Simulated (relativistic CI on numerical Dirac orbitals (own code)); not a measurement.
# Slater and spin-orbit integrals, Fr XL

Computed by Dirac-Coulomb-Breit CI, KLI orbitals optimised for each configuration, QED by a radiative potential, unscaled Slater integrals (own radial code, finite nucleus).

Slater integrals F^k, G^k are unscaled and averaged over j, outside the closed core [Ar] 3d10; ζ comes from projecting the Hamiltonian with its Breit term on Σ l·s of the shell.

- 4s2.4p6.4d10.4f2: F^2(4f,4f) = 321880, F^4(4f,4f) = 210830, F^6(4f,4f) = 154510, ζ(4f) = 24248 cm⁻¹; <r>(4f) = 0.3294, <r^2>(4f) = 0.1235 (bohr units).
- 4s2.4p6.4d9.4f3: ζ(4d) = 124240, F^2(4f,4f) = 321370, F^4(4f,4f) = 210470, F^6(4f,4f) = 154250, F^2(4d,4f) = 286340, F^4(4d,4f) = 186110, G^1(4d,4f) = 293200, G^3(4d,4f) = 202390, G^5(4d,4f) = 148760, ζ(4f) = 24059 cm⁻¹; <r>(4d) = 0.3519, <r^2>(4d) = 0.1417, <r>(4f) = 0.3299, <r^2>(4f) = 0.1238 (bohr units).
- 4s2.4p6.4d10.4f.5s: ζ(4f) = 24693, G^3(4f,5s) = 41201 cm⁻¹; <r>(4f) = 0.3272, <r^2>(4f) = 0.1218, <r>(5s) = 0.5937, <r^2>(5s) = 0.3935 (bohr units).

Averages of the first 10 configurations, taken without configuration mixing, which lowers the lowest level and can move excited configurations by several eV; other configurations of the list can lie among them:

```csv
Configuration,Parity,States,Average energy above the lowest level (eV)
4s2.4p6.4d10.4f2,even,91,15.9
4s2.4p6.4d9.4f3,odd,3640,312.9
4s2.4p6.4d10.4f.5s,odd,28,338.9
4s2.4p5.4d10.4f3,even,2184,640.2
4s2.4p6.4d10.4f.5p,even,84,453.5
4s2.4p6.4d10.5s2,even,1,676.7
4s.4p6.4d10.4f3,odd,728,918.9
4s2.4p6.4d10.5s.5p,odd,12,787.6
4s2.4p6.4d10.4f.5d,odd,140,589.4
4s2.4p6.4d9.4f2.5s,even,1820,632.6
```

Time and hardware: the run behind this took 1.8 s (wall time) on one thread (processor not recorded).
